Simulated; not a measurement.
Reactions of C$_{2}$H$_{9}$BSSi, SMILES `CB[SiH2]SC`.

Isolated molecules relaxed with PBE0-D4/def2-TZVP; ΔE leaves out vibrations. CBS: MP2 limit from def2 TZ/QZ plus the TZ coupled-cluster correction, frozen cores. This one scheme is used for every species. Functionals use def2-TZVPP. For As, Se outer-core shells are correlated without core-valence functions, which leaves a few kJ/mol of doubt a bond. Scalar relativity is left out up to krypton. Each species was taken in one conformer, which may not be the lowest.

```json
{"reaction": "`CB[SiH2]SC` + `BOC(C)C` → `BO[SiH2]SC` + `CBC(C)C`", "B2PLYP (eV)": "-1.68", "CCSD(T)/CBS(def2) (eV)": "-1.69"}
{"reaction": "`CB[SiH2]SC` + NH₃ → `CB[SiH2]N` + CH₃SH", "B2PLYP (eV)": "0.18", "CCSD(T)/CBS(def2) (eV)": "0.25"}
{"reaction": "`CB[SiH2]SC` + HCl → `CS[SiH2]BCl` + CH₄", "B2PLYP (eV)": "-1.00", "CCSD(T)/CBS(def2) (eV)": "-0.98"}
{"reaction": "`CB[SiH2]SC` + `NC[SiH2]O` → `CO[SiH2]CN` + `CB[SiH2]S`", "B2PLYP (eV)": "0.44", "CCSD(T)/CBS(def2) (eV)": "0.49"}
{"reaction": "`CB[SiH2]SC` + `N[SiH2]C(O)F` → `CS[SiH2][SiH2]N` + `CBC(O)F`", "B2PLYP (eV)": "-0.19", "CCSD(T)/CBS(def2) (eV)": "-0.20"}
{"reaction": "`CB[SiH2]SC` → `CBS[SiH2]C`", "B2PLYP (eV)": "-1.78", "CCSD(T)/CBS(def2) (eV)": "-1.76"}
{"reaction": "`CB[SiH2]SC` + `[SiH3][AsH2]` → `C[AsH][SiH3]` + `CB[SiH2]S`", "B2PLYP (eV)": "-0.22", "CCSD(T)/CBS(def2) (eV)": "-0.22"}
{"reaction": "`CB[SiH2]SC` + H₂O → `CB[SiH2]O` + CH₃SH", "B2PLYP (eV)": "-0.28", "CCSD(T)/CBS(def2) (eV)": "-0.16"}
{"reaction": "`CB[SiH2]SC` + H₂S → `CB[SiH2]S` + CH₃SH", "B2PLYP (eV)": "-0.01", "CCSD(T)/CBS(def2) (eV)": "0.02"}
{"reaction": "`CB[SiH2]SC` + H₂Se → `CS[SiH2][SeH]` + `BC`", "B2PLYP (eV)": "-0.84", "CCSD(T)/CBS(def2) (eV)": "-0.85"}
```

Largest T1 diagnostic: 0.012, for `BO[SiH2]SC`.

Wall-clock times of runs on species here (2 to 16 atoms): PBE0-D4/def2-TZVPP single point (25 runs), 0.2 to 16 s each on 2 to 4 threads, plus one NVIDIA H100 GPU for one of the runs; CCSD(T)/def2-TZVPP single point (25 runs), 0.25 s to 12 min each on 2 to 4 threads, plus one NVIDIA H100 GPU for 2 of the runs. They ran on various AMD EPYC, Arm Neoverse and Intel Xeon processors (where recorded). Some hosts and some GPUs were shared with other jobs. The program was a development build.
